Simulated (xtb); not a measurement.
Species: H2B2F, SMILES `B[B-]F` (charge -1, multiplicity 3).

Q: Give a relaxed geometry from xtb with GFN2-xTB.

A: This is not unique; one that fits is the end point of this relaxation (other conformers can exist; outside a Z-matrix the atoms follow the SMILES, hydrogens last).
Z-matrix (Å, degrees):
```
B
H 1 1.2401
H 1 1.2403 2 109.29
B 1 1.5700 2 123.52 3 -179.93
F 4 1.4618 1 127.56 2 179.90
```
